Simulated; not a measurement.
Results of a calculation; reference values are marked as such.
All-electron atom: a nucleus of charge 93.4 with 92 electrons in [Rn] 5f4 6d1 7s1.

Level of theory: scalar-relativistic Kohn-Sham, PBE, spin-polarised, spherical densities, finite nucleus; open shells are filled with parallel spins first (spin-orbit coupling, left out, can overturn this in heavy ions); Fermi nuclear charge, rms radius 5.7436 fm (a radial shooting solver on a logarithmic mesh with Libxc functionals).

Energy parts (Ry):
total: -58133.5561
kinetic: 68708.6947
electron-nucleus: -147381.3891
Hartree: 21508.0506
exchange-correlation: -968.9122

Orbitals (lengths in bohr, moments of r in powers of bohr; r(90%) holds 90 % of the orbital's charge):
orbital,occ.,eigenvalue (Ry),<1/r>,<r^4>,r(90%)
1s up,1,-8841.388,126.0,1.808e-07,0.0248
1s down,1,-8841.388,126.0,1.808e-07,0.0248
2s up,1,-1663.695,29.71,0.00002458,0.0876
2s down,1,-1663.693,29.71,0.00002458,0.0876
2p up,3,-1376.035,24.62,0.00002269,0.0858
2p down,3,-1376.033,24.62,0.00002269,0.0858
3s up,1,-422.9130,10.94,0.0008657,0.212
3s down,1,-422.8826,10.94,0.0008656,0.212
3p up,3,-343.3086,9.514,0.001043,0.223
3p down,3,-343.2769,9.514,0.001043,0.223
3d up,5,-275.5928,8.811,0.0008071,0.210
3d down,5,-275.5676,8.812,0.0008069,0.210
4s up,1,-109.4599,4.780,0.01735,0.447
4s down,1,-109.4392,4.779,0.01736,0.447
4p up,3,-83.45365,4.191,0.02426,0.487
4p down,3,-83.43627,4.191,0.02425,0.487
4d up,5,-57.75470,3.786,0.03036,0.517
4d down,5,-57.73550,3.786,0.03033,0.517
4f up,7,-30.72502,3.444,0.03417,0.533
4f down,7,-30.69493,3.445,0.03408,0.533
5s up,1,-25.25665,2.164,0.3079,0.914
5s down,1,-25.15478,2.169,0.3056,0.912
5p up,3,-17.16326,1.864,0.5087,1.04
5p down,3,-17.02858,1.870,0.5040,1.03
5d up,5,-8.75563,1.552,1.028,1.24
5d down,5,-8.58698,1.558,1.019,1.24
5f up,4,-1.21192,1.002,9.736,2.12
5f down,0,-1.02282,0.9978,10.49,2.16
6s up,1,-4.58938,0.9329,7.149,2.01
6s down,1,-4.40026,0.9289,7.248,2.01
6p up,3,-2.61520,0.7428,17.16,2.50
6p down,3,-2.44725,0.7379,17.55,2.52
6d up,1,-0.87621,0.4721,114.4,4.05
6d down,0,-0.73668,0.4649,122.3,4.11
7s up,1,-0.94489,0.3628,258.8,4.95
7s down,0,-0.81613,0.3587,269.3,4.98

The highest occupied level is 6d up at -11.921 eV. The configuration is held as typed, so some empty levels lie below it. The density falls to 0.001 e/bohr^3 at r = 4.56 bohr. Summed over all electrons, <r^2> = 72.82 bohr^2, which gives a Langevin (diamagnetic) susceptibility term of -57.7 x 10^-6 cm^3/mol. Spin moment in Bohr magnetons: 6. The electron density at the nucleus is 7.733e+06 e/bohr^3 (large components only). The spin density at the nucleus is 221.4 e/bohr^3 (1s 0.8, 2s -1.4, 3s -9.9, 4s 10.1, 5s -42.8, 6s 19.6, 7s 245.1).

Time and hardware: the run behind this took 0.46 s of wall time on one thread (processor not recorded).
